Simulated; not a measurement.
Reactions of C2H2AlF5O (`[F][Al]([F])[O]CC(F)(F)F`).

Program: an electronic-structure code. Geometries: PBE0-D4/def2-TZVP. ΔE: electronic, gas phase. CCSD(T)/CBS adds triple-zeta CCSD(T) − MP2 to the extrapolated MP2 energy (def2 sets, frozen cores). This one scheme is used for every species. For Ga, Se outer-core shells are correlated without core-valence functions, which leaves a few kJ/mol of doubt a bond. Scalar relativity is left out up to krypton. Each species was taken in one conformer, which may not be the lowest. Close contacts that the SMILES don't draw, and that count in the energies: F···Al 2.03 Å in `[F][Al]([F])[O]CC(F)(F)F`.

(1) Order these by ΔE at CCSD(T)/CBS, lowest first. (Estimate.)
A. `[F][Al]([F])[O]CC(F)(F)F` + H–F → `[F][Al]([F])[F]` + `OCC(F)(F)F`
B. `[F][Al]([F])[O]CC(F)(F)F` + `O=CO` → `O=COC(F)(F)F` + `C[O][Al]([F])[F]`
C. `[F][Al]([F])[O]CC(F)(F)F` + `OBCl` → `FC(F)(F)COBCl` + `[OH][Al]([F])[F]`
D. `[F][Al]([F])[O]CC(F)(F)F` + `SBCl` → `[F][Al]([F])[SH]` + `FC(F)(F)COBCl`
E. `[F][Al]([F])[O]CC(F)(F)F` + `C[SeH]` → `C[Se]C(F)(F)F` + `C[O][Al]([F])[F]`
F. `[F][Al]([F])[O]CC(F)(F)F` + `[OH][GaH2]` → `FC(F)(F)C[O][GaH2]` + `[OH][Al]([F])[F]`

Largest T1 diagnostic: 0.016, for `O=CO`.

Results:

(1) A (-28.6 kJ/mol), D (-18.2 kJ/mol), F (+5.8 kJ/mol), C (+20.0 kJ/mol), E (+56.5 kJ/mol), B (+70.1 kJ/mol).

Wall times of runs on species here (2 to 11 atoms): PBE0-D4/def2-TZVP relaxation (16 runs), 0.76 s to 2 min each on 2 to 4 threads, plus one NVIDIA H100 GPU for 2 of the runs; PBE0-D4/def2-TZVP vibrational analysis (13 runs), 1.2 s to 4.6 min each on 2 to 4 threads. They ran on various AMD EPYC and Arm Neoverse processors (where recorded). Some hosts and some GPUs were shared with other jobs. The program was a development build.
